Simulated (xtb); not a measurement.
xtb input:

```bash
xtb mol.xyz --gfnff --opt tight --chrg 0 --uhf 1
```
mol.xyz:
```
3

Y      0.81365442    -0.01054035    -0.00182039
I     -0.27710271     2.00525149    -1.63780038
I     -0.32162412    -1.99749539     1.63913991
```

Q: What final total energy does it print?

A: -0.36600 Eh (GFN-FF).
